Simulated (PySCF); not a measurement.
These 2 structures share the formula C5H13PSe. Theory: PBE0-D3(BJ)/def2-SVP geometry optimisation, gas phase in PySCF 2.14.0. One conformer each; no zero-point energy, no entropy. No frequencies were run at this level. Point groups hold within 0.08 Å.

Question: Rank from lowest to highest electronic energy at this level (kcal/mol).
A. `[CH3:1][CH2:2][C@@H:3]([CH3:4])[P@@H:5]([CH3:6])=[Se:7]` with C1–C2–C3–C4 178°, C2–C3–P5–C6 179°
B. `[CH3:1][CH:2]([CH3:3])[P:4]([CH3:5])([CH3:6])=[Se:7]` with C1–C2–P4–C5 -171°

Answer: B (0.0), A (9.1).

```tsv
SMILES	E (Eh)	E rel (kcal/mol)	dipole (D)	point group	A, B, C (MHz)
CC(C)P(C)(C)=[Se]	-2940.13455	0.0	4.91	near Cs	1651, 1068, 947.2
CC[C@@H](C)[P@@H](C)=[Se]	-2940.12008	9.1	4.58	C1	1633, 1017, 810.3
```

Q: How do the relative energies change in single points at PBE0/pcSseg-1 (no added dispersion term) on the same geometries?

A: 
```
                   SMILES  PBE0-D3(BJ)/def2-SVP (kcal/mol)  PBE0/pcSseg-1 (kcal/mol)  shift
        CC(C)P(C)(C)=[Se]                              0.0                       0.0    0.0
CC[C@@H](C)[P@@H](C)=[Se]                              9.1                       9.3   +0.2
```

Each column counts from its own lowest isomer. The order is unchanged; the largest shift is 0.2 kcal/mol.

Wall times with 20 atoms in the input: PBE0/pcSseg-1 NMR shielding (2 runs), 59 to 63 s each; PBE0-D3(BJ)/def2-SVP geometry optimisation (2 runs), 1.9 min each. They ran on one thread of Arm Neoverse V2 or Intel Xeon Platinum 8488C. Each time covers all that its run computed. The hosts were shared with other jobs, which can slow a run.
